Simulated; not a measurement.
One change: `C=C(F)BC` becomes `C=C(F)[SiH3]`.

PBE0-D4/def2-TZVP geometries, multiplicity 1. Each molecule was computed in one conformer, which needn't be the lowest.

```json
{"property": "HOMO energy (PBE0/def2-TZVPP) / eV", "`C=C(F)BC`": "-7.94"}
{"property": "HOMO–LUMO gap (PBE0/def2-TZVPP) / eV", "`C=C(F)BC`": "5.95"}
{"property": "LUMO energy (PBE0/def2-TZVPP) / eV", "`C=C(F)BC`": "-1.98"}
{"property": "HOMO–LUMO gap (B3LYP/def2-TZVPP) / eV", "`C=C(F)BC`": "5.52"}
{"property": "LUMO energy (B3LYP/def2-TZVPP) / eV", "`C=C(F)BC`": "-2.19"}
{"property": "size of the dipole moment (B3LYP/def2-TZVPP) / D", "`C=C(F)BC`": "1.99"}
```

(1) Give the same properties after the change, and the shifts. (Estimate.)

Results:

(1) Computed: 
```tsv
property	`C=C(F)[SiH3]`	shift
HOMO energy (PBE0/def2-TZVPP) / eV	-7.82	0.12
HOMO–LUMO gap (PBE0/def2-TZVPP) / eV	7.40	1.45
LUMO energy (PBE0/def2-TZVPP) / eV	-0.42	1.56
HOMO–LUMO gap (B3LYP/def2-TZVPP) / eV	6.95	1.43
LUMO energy (B3LYP/def2-TZVPP) / eV	-0.64	1.55
size of the dipole moment (B3LYP/def2-TZVPP) / D	1.33	-0.66
```

With PBE0 the HOMO rises by 0.12 eV and the LUMO rises by 1.56 eV, so the gap widens by about 1.44 eV. PBE moves the HOMO by 0.15 eV and ωB97M-V by 0.10 eV. The zero-point energy changes by -64.2 kJ/mol with -6 modes. Dipoles are sizes alone; their direction can turn.

B3LYP here is the variant with VWN-RPA as its local correlation; programs differ in this.

Positive LUMOs are unbound, so they and the gaps depend on the basis.

Wall-clock times of runs on species here (9 to 11 atoms): PBE0-D4/def2-TZVPP single point (2 runs), 1.1 to 2.3 s each; B97M-V/def2-TZVPP single point (2 runs), 3 to 7.5 s each; wB97M-V/def2-TZVPP single point (2 runs), 3.9 to 9.5 s each; PBE0-D4/def2-TZVP relaxation (2 runs), 9 to 22 s each; PBE0-D4/def2-TZVP vibrational analysis (2 runs), 59 to 94 s each. They ran on 2 to 4 threads of Arm Neoverse V2 or Intel Xeon 6975P-C. The hosts were shared with other jobs. The program was a development build.
